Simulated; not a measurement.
Computed with an electronic-structure code on PBE0-D4/def2-TZVP structures; ΔE is electronic, products minus reactants. CCSD(T)/CBS adds triple-zeta CCSD(T) − MP2 to the extrapolated MP2 energy (def2 sets, frozen cores). This one scheme is used for every species. def2 core potentials past Kr. For In outer-core shells are correlated without core-valence functions, which leaves a few kJ/mol of doubt a bond. Each species was taken in one conformer, which may not be the lowest.

`CC(C)(C)[NH][In]([Cl])[Cl]` + H₂O → `[OH][In]([Cl])[Cl]` + tert-butylamine  (formal hydrolysis of the In–N bond)

| species | CCSD(T)/CBS(def2) energy (Eh) |
| --- | --- |
| `CC(C)(C)[NH][In]([Cl])[Cl]` | -1322.43453 |
| H₂O | -76.37941 |
| `[OH][In]([Cl])[Cl]` | -1185.26513 |
| `CC(C)(C)N` | -213.54812 |

(1) Work out ΔE.

Largest T1 diagnostic among the species: 0.014.

## Answers

(1) ΔE = (-1185.26513) + (-213.54812) − (-1322.43453) − (-76.37941) = 0.00069 Eh = +1.8 kJ/mol.

Leaving LDA and LC-ωPBE aside and taking each functional with its dispersion term where it has one, the values, not all of them listed here, spread over 9.3 kJ/mol, from B97M-V to PBE0-D4. LDA lies +15.5 kJ/mol from PBE without D4. At CCSD(T), def2-SVP lies −6.5 kJ/mol from the extrapolated value and def2-TZVPP −2.0 kJ/mol. From BLYP to BHLYP (50 % exact exchange), in def2-TZVPP and without D4, ΔE moves by +4.9 kJ/mol.

Wall times of runs on species here (3 to 18 atoms): PBE0-D4/def2-TZVPP single point (4 runs), 0.2 to 12 s each on 2 to 5 threads, plus one NVIDIA H100 GPU for one of the runs; PBE0-D4/def2-TZVP vibrational analysis (3 runs), 0.8 s to 5.1 min each on 2 to 4 threads. The processor was AMD EPYC 7R13 (where recorded). Some hosts and some GPUs were shared, so the times are rough. The program was a development build.
